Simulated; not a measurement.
Pm3+, configuration [Xe] 4f4. Calculated with a radial shooting solver on a logarithmic mesh with Libxc functionals: Dirac Kohn-Sham, BLYP, spin-unpolarised, spherical densities, point nucleus; open shells are shared between the two j in proportion to 2j + 1; speed of light set to 171.295 atomic units (1.25 times the physical value, a model run).

Radial electron density D(r) = 4 pi r^2 rho(r):

r (bohr)  D(r) (e/bohr)
0.002874          15.45
0.003319          19.15
0.003802          23.28
0.004391          28.36
0.005031          33.82
0.005764          39.89
0.006657          46.85
0.007626          53.72
0.008737          60.59
0.01009           67.45
0.01156           73.05
0.01335           77.54
0.0153            80.01
0.01752           80.53
0.02024           79.10
0.02319           76.43
0.02678           73.32
0.03068           71.49
0.03515           72.06
0.04059           76.24
0.04651           83.45
0.05328           92.43
0.06154           101.1
0.0705            105.4
0.08142           103.9
0.09328           97.02
0.1069            87.87
0.1234            80.70
0.1414            79.95
0.162             84.89
0.1871            91.27
0.2143            91.58
0.2475            81.52
0.2836            64.48
0.3249            47.38
0.3753            37.11
0.4299            36.70
0.4965            41.08
0.5688            42.83
0.6517            38.80
0.7527            29.91
0.8623            21.19
0.9879            15.03
1.141             11.61
1.307             9.914
1.51              8.211
1.73              6.184
1.982             4.036
2.288             2.153
2.622            0.9939
3.004            0.3802
3.469            0.1096
3.974           0.02636
4.59           0.004309
5.259         0.0005740

D(r) has 4 maxima, at r = 0.0170, 0.0734, 0.201, 0.555 bohr, and minima at 0.0319, 0.134, 0.403 bohr, inside which lie 1.99, 11.23, 29.18 electrons.

Time and hardware: the run behind this needed 0.14 s of wall time on one thread (processor not recorded).
